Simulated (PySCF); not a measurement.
# What each rung costs, and what it gives

Saddle point of CH₃BClF, singlet (CH₃BClF ([CH3][B]([F])[Cl]) → CH₂BF ([CH2][B][F]) + HCl; bonds formed: Cl2–H4; bonds broken: B1–Cl2, C3–H4), PBE0-D4/def2-TZVP structure:

```tsv
atom	x (Å)	y (Å)	z (Å)
B1	-0.6207	-0.4899	0.0969
Cl2	0.6435	-0.6983	-1.8989
C3	-0.0208	0.6770	0.6102
H4	1.0012	-0.2477	-0.6410
F5	-1.2489	-1.6120	0.1593
H6	-0.0930	0.8780	1.6751
H7	0.3384	1.4930	-0.0017
```

Barriers are electronic and count from the start structure reached by relaxing down the imaginary mode.

Program: PySCF 2.14 with density fitting (its default auxiliary sets; JK sets also for MP2 and CCSD(T)). Basis: as named in each row. Cores are frozen in the correlated methods. B3LYP uses VWN-RPA correlation. Extrapolation: Hartree–Fock as exp(−7.88 √X), correlation as X^−2.97.

Times are rough, for one single point on 4 threads of a shared host (Arm Neoverse V1).

The estimate by CCSD(T) at an estimated basis limit (MP2 extrapolated from triple and quadruple zeta, plus CCSD(T) − MP2 in triple zeta) is 3.620 eV.

| method | basis | time (s) | barrier (eV) | method less estimate |
| --- | --- | --- | --- | --- |
| HF | STO-3G | under 1 | 5.845 | 2.225 |
| B3LYP-D4 | 6-31G | 2 | 3.863 | 0.243 |
| PBE0-D4 | def2-SVP | 3 | 3.636 | 0.016 |
| PBE-D4 | def2-SVP | 3 | 3.364 | -0.256 |
| MP2 | def2-QZVPP | 4 | 3.631 | 0.011 |
| SPW92 | def2-TZVPP | 7 | 3.232 | -0.388 |
| PBE0-D4 | def2-TZVPP | 8 | 3.542 | -0.078 |
| B3LYP-D4 | def2-TZVPP | 8 | 3.488 | -0.132 |
| PBE-D4 | def2-TZVPP | 9 | 3.289 | -0.332 |
| BHLYP-D4 | def2-TZVPP | 9 | 3.773 | 0.152 |
| CCSD(T) | def2-SVP | 10 | 3.819 | 0.198 |
| r2SCAN-D4 | def2-TZVPP | 20 | 3.473 | -0.147 |
| wB97M-V | def2-TZVPP | 130 | 3.581 | -0.040 |
| CCSD(T) | def2-TZVPP | 250 | 3.649 | 0.029 |

All methods are single points on the PBE0-D4 structures.

No T1 diagnostic of these runs exceeds 0.013.

Labels in which every atom is bracketed show which atoms are joined, not bond orders.
